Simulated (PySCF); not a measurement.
An unknown is described by computed data only.

Formula: C3H8O2SSi.

- Dipole: 1.75 D [PBE0/def2-SVPD]
- 13C NMR: chemical shifts (computed TMS as zero) by class: 229.2 (1 C), 75.8 (1 C), 60.0 (1 C) ppm [GIAO PBE0/pcSseg-1]
- Rotational structure: rotational constants A, B, C: 3.769, 0.842, 0.701 GHz [GFN2-xTB]
- Triplet: lowest triplet excitation (Tamm–Dancoff): 3.14 eV [TDA PBE0/def2-SVPD]
- UV, first state: lowest singlet excitation: 3.52 eV (352 nm, f = 0.000) [TDDFT PBE0/def2-SVPD]
- Polarisability: 93.3 au [PBE0/def2-SVPD]
- 1H NMR: chemical shifts (computed TMS as zero) by class: 4.95 (2 H), 4.90 (3 H), 4.36 (3 H) ppm [GIAO PBE0/pcSseg-1]

Gas-phase values; electronic properties from PySCF, density fitting. Levels stand in brackets. Isolated species at its GFN2-xTB geometry (one conformer only). NMR values are class means; diastereotopic atoms form classes of their own.

Question: What is the compound? Reason from the data.

Answer: Numbering: `[CH3:1][O:2][C:3](=[S:4])[CH2:5][O:6][SiH3:7]`. Its formula, C3H8O2SSi, gives 1 degree of unsaturation: 0 rings and 1 π bond in the structure found. 3 carbons fall into 3 classes; from least to most shielded: thiocarbonyl carbon [C3] (229.2 ppm), sp3 carbon bound to oxygen [C5] (75.8 ppm), methoxy carbon [C1] (60.0 ppm). Hydrogen classes from least to most shielded: 2 H on an sp3 carbon bound to oxygen, C5 (4.95 ppm), 3 H on an oxygen-bound silicon, Si7 (4.90 ppm), 3 H on a methoxy carbon, C1 (4.36 ppm). S1 is mainly HOMO→LUMO (weight 0.99); the largest Löwdin shares of the orbital it empties are 0.74 on the thiocarbonyl sulfur and 0.12 on the thiocarbonyl carbon, of the orbital it fills 0.37 on the thiocarbonyl carbon, 0.34 on the thiocarbonyl sulfur, 0.16 on the oxygen bonded to 2 C and 0.06 on the sp3 carbon bound to oxygen. The optimised geometry has point group C1 and is an asymmetric top. Structure: `COC(=S)CO[SiH3]`. Computed isomers that give other values at the same levels: `CS[Si@H](O)CC=O` (13C chemical shifts (computed TMS as zero) by class: 209.9 (1 C), 40.6 (1 C), 11.1 (1 C) ppm); `O[SiH](O)SC1CC1` (13C chemical shifts (computed TMS as zero) by class: 12.2 (1 C), 10.2 (2 C) ppm); `CO[Si@@H](S)CC=O` (13C chemical shifts (computed TMS as zero) by class: 211.9 (1 C), 53.2 (1 C), 43.4 (1 C) ppm). The assignments are read from this structure; whether some other isomer fits the data as well wasn't checked.

The values belong to the conformer `[CH3:1][O:2][C:3](=[S:4])[CH2:5][O:6][SiH3:7]`: C1–O2–C3–S4 -1°, O2–C3–C5–O6 -12°, C3–C5–O6–Si7 164°.

Wall-clock times with 15 atoms in the input: PBE0/pcSseg-1 NMR shielding (4 runs), 29 to 51 s each; TDDFT PBE0/def2-SVPD, 61 s. They ran on one thread of Arm Neoverse N1 or Arm Neoverse V1. The times give a sense of scale, and aren't a controlled comparison. The hosts were shared with other jobs, which can slow a run.
